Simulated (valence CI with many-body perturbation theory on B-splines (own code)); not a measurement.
## Hs94+ in brief

Method: relativistic CI+MBPT: four valence electrons over a frozen Dirac-Fock core [Ne], radial functions for each j: 9 s, 9 p, 8 d, 6 f, 3 g, 1 h, with the one-electron correlation potential Σ1 (screened to all orders), the two-electron term Σ2, the three-electron term Σ3, Breit, model QED; selected single and double excitations, second order for the rest, scaled by the run's own slope (own B-spline code, finite nucleus).

The last digits are not significant, and no measured levels were compared; by estimate large intervals hold to a few tenths of a per cent, small ones and those within an open d or f shell to about a per cent.

Levels are named by their leading jj configuration (3d3/2^4 stands for four electrons in 3d with j = 3/2), which in mixed levels can hold well under half, so a name can repeat and another be missing.

Rates and lifetimes use the calculated energies. Strong lines usually hold to 10 to 20 %, long lifetimes can be off by a factor of two.

(1) What is the ground level?

(2) How well does LS coupling describe the low levels?

(3) What is the ionisation energy?

(4) Where does the other parity begin?

(5) What are the static dipole polarisabilities of the lowest levels?

(6) Name the longest-lived excited levels whose lifetime is computed, and their main decay.

## Answers

(1) (3s^2 3p1/2^2) J=0, composition 67 % 3s²3p² ³P + 33 % 3s²3p² ¹S.

(2) Among the lowest 20 levels the leading LS term, summed over configurations, holds 58 % on average. For single configurations the figures are 53 % in LS and 91 % in jj coupling. Terms mix most in the J = 2 level at 29203 × 10³ cm⁻¹, where the leading one holds 27 %.

(3) 17464 eV; NIST lists 17500 ± 400 eV (theoretical).

(4) At (3s 3p1/2^2 3p3/2) J=2, 22124 × 10³ cm⁻¹.

(5) (3s^2 3p1/2^2) J=0 0.000193 bohr³, of which the core gives 7.42e-06.

(6) (3s^2 3p1/2 3p3/2) J=2 at 19651 × 10³ cm⁻¹ lives 114 ps, mostly by E2 to (3s^2 3p1/2^2) J=0; (3s^2 3p1/2 3d3/2) J=2 at 22421 × 10³ cm⁻¹ lives 30.9 ps, mostly by E1 to (3s^2 3p1/2 3p3/2) J=2.

The calculation behind this took 47 s of wall time on one thread of Intel Xeon Platinum 8259CL (Skylake/Cascade Lake). The host was shared with other jobs, which can slow a run.
